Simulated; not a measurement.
Start from `F[CH](F)[AlH][SiH3]` and change one atom or group to get `FC(F)I`.

PBE0-D4/def2-TZVP geometries, multiplicity 1. Each molecule was computed in one conformer, which needn't be the lowest.

Elements past krypton have def2 core potentials.

```json
{"property": "LUMO energy (ωB97M-V/def2-TZVPP) / eV", "`F[CH](F)[AlH][SiH3]`": "0.37"}
{"property": "LUMO energy (B3LYP/def2-TZVPP) / eV", "`F[CH](F)[AlH][SiH3]`": "-1.47"}
{"property": "HOMO–LUMO gap (ωB97M-V/def2-TZVPP) / eV", "`F[CH](F)[AlH][SiH3]`": "10.05"}
{"property": "HOMO–LUMO gap (PBE0/def2-TZVPP) / eV", "`F[CH](F)[AlH][SiH3]`": "6.38"}
{"property": "HOMO energy (ωB97M-V/def2-TZVPP) / eV", "`F[CH](F)[AlH][SiH3]`": "-9.69"}
{"property": "size of the dipole moment (ωB97M-V/def2-TZVPP) / D", "`F[CH](F)[AlH][SiH3]`": "1.16"}
```

(1) Give the same properties after the change, and the shifts. (Best estimate.)

Results:

(1) The calculation gave: 
```
                                          property  `FC(F)I`  shift
             LUMO energy (ωB97M-V/def2-TZVPP) / eV      0.60   0.23
               LUMO energy (B3LYP/def2-TZVPP) / eV     -1.69  -0.22
           HOMO–LUMO gap (ωB97M-V/def2-TZVPP) / eV     10.76   0.71
              HOMO–LUMO gap (PBE0/def2-TZVPP) / eV      6.56   0.18
             HOMO energy (ωB97M-V/def2-TZVPP) / eV    -10.16  -0.47
size of the dipole moment (ωB97M-V/def2-TZVPP) / D      1.28   0.12
```

With PBE0 the HOMO falls by 0.31 eV and the LUMO falls by 0.14 eV, so the gap widens by about 0.17 eV. PBE moves the HOMO by -0.30 eV and ωB97M-V by -0.47 eV. Dipoles are sizes alone; their direction can turn.

B3LYP here is the variant with VWN-RPA as its local correlation; programs differ in this.

Spin–orbit coupling is left out; it splits and shifts lone-pair levels of the heavy atoms by tenths of an eV.

Positive LUMOs are unbound, so they and the gaps depend on the basis.

Wall-clock times of runs on species here (5 to 10 atoms): PBE0-D4/def2-TZVPP single point (2 runs), 1.7 to 2 s each on 2 to 4 threads; B97M-V/def2-TZVPP single point, 4.2 s on 2 threads; wB97M-V/def2-TZVPP single point (2 runs), 5.5 to 7 s each on 2 to 4 threads; PBE0-D4/def2-TZVP relaxation (2 runs), 15 to 25 s each on 2 to 4 threads; PBE0-D4/def2-TZVP vibrational analysis, 48 s on 2 threads. The processor was AMD EPYC 7R13 (where recorded). Some hosts were shared with other jobs. The program was a development build.
